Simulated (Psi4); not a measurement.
Someone meant to run HF/STO-3G in Psi4 1.11 on CH$_{2}$I$_{2}$, charge +1, doublet, at the geometry of the source list (a state made from the parent by changing its charge; the spin is typed, not shown lowest) (all electrons, no relativity).

Psi4 was given this input:
```
memory 2 GB

molecule mol {
1 2
I 
C  1 2.143505
I  2 2.143637 1 114.507083
H  2 1.083573 1 107.795754 3 119.933360
H  2 1.083583 4 111.198647 1 -117.957077
}

set {
  basis 6-31g*
  reference uhf
  scf_type pk
}

energy('scf')
print_variables()
```

The log (banner, timings and long lists left out):

```
Traceback (most recent call last):
  File "psi4", line 375, in <module>
  File "<string>", line 27, in <module>
  File "site-packages/psi4/driver/driver.py", line 533, in energy
  File "site-packages/psi4/driver/procrouting/proc.py", line 2760, in run_scf
  File "site-packages/psi4/driver/procrouting/proc.py", line 1934, in scf_helper
  File "site-packages/psi4/driver/p4util/python_helpers.py", line 229, in _core_wavefunction_build
  File "site-packages/psi4/driver/p4util/python_helpers.py", line 169, in _pybuild_basis
  File "site-packages/psi4/driver/qcdb/libmintsbasisset.py", line 722, in pyconstruct
  File "site-packages/psi4/driver/qcdb/libmintsbasisset.py", line 976, in construct

psi4.driver.qcdb.exceptions.BasisSetNotFound: BasisSet::construct: Unable to find a basis set for atom 1 for key BASIS among:
  Shell Entries: ['I']
  Basis Sets: [('6-31G*', '6-31G*', None)]
  File Path: tmp1wnaoaa7, tmp1wnaoaa7, basis
  Input Blocks:

Printing out the relevant lines from the Psithon --> Python processed input file:
    ""","mol")
    core.IO.set_default_namespace("mol")
    core.set_global_option("BASIS", "6-31g*")
    core.set_global_option("REFERENCE", "uhf")
    core.set_global_option("SCF_TYPE", "pk")
--> energy('scf')
    print_variables()

!----------------------------------------------------------------------------------!
!                                                                                  !
!  BasisSet::construct: Unable to find a basis set for atom 1 for key BASIS among: !
!   Shell Entries: ['I']                                                           !
!   Basis Sets: [('6-31G*', '6-31G*', None)]                                       !
!   File Path: tmp1wnaoaa7,      !
!     tmp1wnaoaa7,               !
!     basis                                          !
!   Input Blocks:                                                                  !
!                                                                                  !
!----------------------------------------------------------------------------------!

QcdbException BasisSetNotFound: BasisSet::construct: Unable to find a basis set for atom 1 for key BASIS among:
  Shell Entries: ['I']
  Basis Sets: [('6-31G*', '6-31G*', None)]
  File Path: tmp1wnaoaa7, tmp1wnaoaa7, basis
  Input Blocks:
```

Q: Why isn't this the intended calculation, and what should change?

A: 6-31G* has no functions for one of the elements. The program stops before any SCF cycle: `psi4.driver.qcdb.exceptions.BasisSetNotFound: BasisSet::construct: Unable to find a basis set for atom 1 for key BASIS among:`. Mend: use a set that covers all elements, such as STO-3G.
```diff
 set {
-  basis 6-31g*
+  basis sto-3g
   reference uhf
```
The mended run converges to -13739.66333 Eh.
